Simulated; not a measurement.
Values are calculated unless marked as measured or tabulated.
Eu V, configuration [Kr] 4d10 4f5 5s1 5p6 5f1 (not the ground configuration). Level of theory: Dirac Kohn-Sham, SOGGA, spin-unpolarised, spherical densities, finite nucleus; open shells fill j = l - 1/2 first; Fermi nuclear charge, rms radius 5.1115 fm (a radial shooting solver on a logarithmic mesh with Libxc functionals).

Radial electron density D(r) = 4 pi r^2 rho(r):

r (bohr),D(r) (e/bohr)
0.004217,33.61
0.004909,40.36
0.005715,47.78
0.0066,55.23
0.007684,63.20
0.008945,70.81
0.01041,77.44
0.01212,82.46
0.01411,85.31
0.01643,85.69
0.01913,83.78
0.02227,80.42
0.02572,77.21
0.02994,75.61
0.03485,77.52
0.04057,83.74
0.04723,93.32
0.05499,103.4
0.06402,110.0
0.07452,109.7
0.08676,102.4
0.1002,92.28
0.1166,84.35
0.1358,84.14
0.1581,90.90
0.184,97.31
0.2142,94.37
0.2494,79.12
0.2904,58.26
0.338,43.10
0.3904,39.73
0.4545,44.06
0.5291,47.13
0.6159,42.80
0.717,32.60
0.8347,22.10
0.9718,15.10
1.131,11.52
1.317,9.305
1.521,7.093
1.771,4.562
2.061,2.456
2.4,1.181
2.794,0.6120
3.252,0.4016
3.786,0.2916
4.408,0.1867
5.131,0.09534
5.926,0.03907
6.899,0.01093
8.032,0.002056
9.35,0.0002459

D(r) has 4 maxima, at r = 0.0155, 0.0688, 0.192, 0.525 bohr, and minima at 0.0299, 0.126, 0.381 bohr, inside which lie 2.01, 11.19, 29.30 electrons.

Cost: the run behind this took 0.19 s of wall time on one thread (processor not recorded).
